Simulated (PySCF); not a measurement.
**Fine-structure interval of At by level of theory**

At [Xe] 4f14 5d10 6s2 6p5 [6p1/2^2 6p3/2^3, M_J = 3/2] → At [Xe] 4f14 5d10 6s2 6p5 [6p1/2^1 6p3/2^4, M_J = 1/2], as a difference of total energies. Computed with PySCF 2.14 in x2c-SVPall-2c with one added diffuse shell each of s, p type (8s12p7d2f, 93 functions), with the two-component X2C-1e Hamiltonian. Correlated levels: [Kr] 4d10 4f14 frozen; the 22 highest virtual spinors dropped. "Screened" scales the spin-orbit matrix elements by Boettger's factors to mimic the two-electron term; Breit and QED terms are absent.

```csv
method,fine-structure interval (cm⁻¹)
GHF (screened spin-orbit),23834
GMP2 (screened spin-orbit),22848
GHF (bare spin-orbit),24512
```
